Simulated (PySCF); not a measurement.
## cyclo-(F2SnCH2)2: computed shieldings and shifts

cyclo-(F2SnCH2)2, C2H4F4Sn2, point group D2h.

Geometry:
```tsv
atom	x (Å)	y (Å)	z (Å)
Sn1	-0.519	-0.808	1.177
F2	-1.809	-0.242	2.494
F3	-0.049	-2.605	1.696
C4	-1.135	-0.555	-0.886
Sn5	0.538	0.797	-1.169
F6	0.066	2.594	-1.684
F7	1.827	0.226	-2.485
C8	1.155	0.542	0.894
H9	-2.122	-0.085	-1.003
H10	-1.081	-1.473	-1.490
H11	1.103	1.458	1.499
H12	2.141	0.068	1.009
```

GIAO calculations in PySCF 2.14.0 with density-fitted response routines on the PBE0-D3(BJ)/def2-SVP structure: isolated species, scalar relativity only through the core potential, equivalent atoms averaged; basis pcSseg-1 (def2-TZVP on Sn).

Question: Give the isotropic shieldings (ppm) with PBE0, wB97X-D.

Answer: 
| atoms | environment | PBE0 | wB97X-D |
| --- | --- | --- | --- |
| F2/F3/F6/F7 | fluorine bonded to Sn | 343.8 | 353.0 |
| C4/C8 | carbon bonded to 2 Sn, 2 H | 144.1 | 147.1 |
| H9/H10/H11/H12 | hydrogen on a carbon bonded to 2 Sn | 28.38 | 28.60 |
| HOMO–LUMO gap (eV) | – | 6.14 | 9.62 |

Question: And the chemical shifts, against references computed in the same way?

Answer: 
```json
{"atoms": "F2/F3/F6/F7", "nucleus, reference": "$^{19}$F, CFCl3", "PBE0": "-166.6", "wB97X-D": "-165.9"}
{"atoms": "C4/C8", "nucleus, reference": "$^{13}$C, TMS", "PBE0": "40.3", "wB97X-D": "37.5"}
{"atoms": "H9/H10/H11/H12", "nucleus, reference": "$^{1}$H, TMS", "PBE0": "2.88", "wB97X-D": "2.78"}
```

Question: Which part of the shielding of F2/F3/F6/F7 depends on the functional?

Answer: Diamagnetic: PBE0 474, wB97X-D 475 ppm; paramagnetic: PBE0 -131, wB97X-D -122 ppm. The diamagnetic part, set mainly by inner electrons, hardly moves; the paramagnetic part goes with low-lying magnetically allowed excitations and carries the spread.

Sn is described by an effective core potential, so it has no shielding of its own here; spin–orbit effects on the atoms bonded to it, which can be large, are absent, and the values of these neighbours are rough. Unscaled 19F shifts against computed CFCl3 carry errors that often reach 10 to 50 ppm.

Wall time of the runs with 12 atoms in the input: wB97X-D/pcSseg-1 Sn:def2-TZVP NMR shielding, 2.1 min; PBE0/pcSseg-1 Sn:def2-TZVP NMR shielding, 2.1 min. They ran on one thread of Intel Xeon at 2.5 GHz. Each time covers all that its run computed. The hosts were shared with other jobs.
